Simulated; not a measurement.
Values are calculated unless marked as measured or tabulated.
Q: Neutral nobelium, [Rn] 5f14 7s2. Code: a radial shooting solver on a logarithmic mesh with Libxc functionals. Model: non-relativistic Kohn-Sham, exchange-only PBE, spin-polarised, spherical densities, point nucleus. Every spin shell is full or empty, so the densities are truly spherical. Functionals are evaluated on that one density, not self-consistently. Rank these orbital-free kinetic functionals by their error against the exact value of the orbitals, and give that value: Thomas-Fermi, TF + vW/5, LC94, Perdew 92, Thakkar, PG1, DePristo-Kress, Ernzerhof.

A: Exact: 32788.0 hartree. From best to worst, with 100 (|E| - |E exact|)/|E exact| (equal figures are ties): LC94 +0.04, DePristo-Kress -0.20, Ernzerhof -0.45, Perdew 92 -0.63, Thakkar -0.84, TF + vW/5 +2.26, Thomas-Fermi -4.26, PG1 +11.30.

Time and hardware: the run behind this took 0.88 s of wall time on one thread (processor not recorded).
